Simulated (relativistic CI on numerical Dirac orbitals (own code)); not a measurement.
Radial parameters of Lr XLIX

Calculated at this level of theory: Dirac-Coulomb-Breit CI, orbitals from a KLI potential per configuration, model QED, unscaled Slater integrals (own radial code, finite nucleus).

Slater integrals F^k, G^k are unscaled and averaged over j, outside the closed core [Ar] 3d10; ζ comes from projecting the Hamiltonian with its Breit term on Σ l·s of the shell.

- 4s2 4p6 4d10 4f9: F^2(4f,4f) = 398970, F^4(4f,4f) = 261180, F^6(4f,4f) = 191370, ζ(4f) = 57922 cm⁻¹; <r>(4f) = 0.2655, <r^2>(4f) = 0.08026 (bohr units).
- 4s2 4p6 4d9 4f10: ζ(4d) = 279810, F^2(4f,4f) = 398440, F^4(4f,4f) = 260810, F^6(4f,4f) = 191090, F^2(4d,4f) = 353280, F^4(4d,4f) = 229210, G^1(4d,4f) = 359250, G^3(4d,4f) = 248210, G^5(4d,4f) = 182490, ζ(4f) = 57579 cm⁻¹; <r>(4d) = 0.2844, <r^2>(4d) = 0.09272, <r>(4f) = 0.2658, <r^2>(4f) = 0.08045 (bohr units).
- 4s2 4p5 4d10 4f10: ζ(4p) = 2.5915e+06, F^2(4f,4f) = 398490, F^4(4f,4f) = 260850, F^6(4f,4f) = 191120, F^2(4p,4f) = 362690, G^2(4p,4f) = 289510, G^4(4p,4f) = 211610, ζ(4f) = 57458 cm⁻¹; <r>(4p) = 0.2775, <r^2>(4p) = 0.08775, <r>(4f) = 0.2657, <r^2>(4f) = 0.08043 (bohr units).

Averages of the first 8 configurations, taken without configuration mixing, which lowers the lowest level and can move excited configurations by several eV; other configurations of the list can lie among them:

```tsv
Configuration	Parity	States	Average energy above the lowest level (eV)
4s2 4p6 4d10 4f9	odd	2002	68.6
4s2 4p6 4d9 4f10	even	10010	522.7
4s2 4p5 4d10 4f10	odd	6006	1059.7
4s2 4p6 4d10 4f7 5s2	odd	3432	940.6
4s 4p6 4d10 4f10	even	2002	1590.6
4p6 4d10 4f11	odd	364	3116.9
4p6 4d10 4f10 5s	even	2002	3546.5
4p6 4d10 4f9 5s2	odd	2002	3992.7
```

The run behind this took 1.7 s (wall time) on one thread (processor not recorded).
